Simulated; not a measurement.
Reactions of `F[SiH2][O][GeH3]`.

Isolated molecules relaxed with PBE0-D4/def2-TZVP; ΔE leaves out vibrations. CCSD(T)/CBS adds triple-zeta CCSD(T) − MP2 to the extrapolated MP2 energy (def2 sets, frozen cores). This one scheme is used for every species, atoms too. DFT in def2-TZVPP. Open shells (•) are unrestricted, without spin–orbit coupling. Spin–orbit coupling would lower the free atoms: a little for F. Bonds to Ge, Se are less sure, by a few kJ/mol each and by 10 to 20 or more in all where they break to atoms, as the def2 sets lack core-valence functions. Scalar relativity is left out up to krypton. One conformer a species, not always the lowest.

```tsv
reaction	CCSD(T)/CBS(def2) (kJ/mol)
`F[SiH2][O][GeH3]` + H₂O → `O[SiH2][O][GeH3]` + H–F	45
`F[SiH2][O][GeH3]` + CH₃SH → `C[S][GeH3]` + `O[SiH2]F`	?
`F[SiH2][O][GeH3]` + HCl → `Cl[SiH2][O][GeH3]` + H–F	?
`F[SiH2][O][GeH3]` + `N[SiH](O)O` → `O[SiH](O)[NH][GeH3]` + `O[SiH2]F`	26
`F[SiH2][O][GeH3]` + `B[SiH2]N` → `B[SiH2]N[SiH2]F` + `[OH][GeH3]`	55
`F[SiH2][O][GeH3]` + `N[Si](O)(O)F` → `O[Si](O)(F)N[SiH2]F` + `[OH][GeH3]`	53
`F[SiH2][O][GeH3]` → `[F][GeH2][O][SiH3]`	86
`F[SiH2][O][GeH3]` + `OC[SeH]` → `F[SiH2]OC[SeH]` + `[OH][GeH3]`	20
`F[SiH2][O][GeH3]` + `OC(F)(F)F` → `FC(F)(F)[O][GeH3]` + `O[SiH2]F`	?
`F[SiH2][O][GeH3]` → F• + `[SiH2][O][GeH3]`•	684
```

**Question.** Fill in the missing values. (An estimate is asked.)

**Answer.** The calculation gave: `F[SiH2][O][GeH3]` + CH₃SH → `C[S][GeH3]` + `O[SiH2]F`: -6.9 kJ/mol; `F[SiH2][O][GeH3]` + HCl → `Cl[SiH2][O][GeH3]` + H–F: +41.6 kJ/mol; `F[SiH2][O][GeH3]` + `OC(F)(F)F` → `FC(F)(F)[O][GeH3]` + `O[SiH2]F`: +4.2 kJ/mol.

Largest T1 diagnostic: 0.014, for `[SiH2][O][GeH3]`•.

Wall times of runs on species here (2 to 12 atoms): PBE0-D4/def2-TZVPP single point (22 runs), 0.15 to 12 s each on 2 to 4 threads, plus one NVIDIA H100 GPU for 2 of the runs; PBE0-D4/def2-TZVP vibrational analysis (20 runs), 0.8 s to 7.6 min each on 2 to 4 threads. They ran on various AMD EPYC, Arm Neoverse and Intel Xeon processors (where recorded). Some hosts and some GPUs were shared with other jobs. The program was a development build.
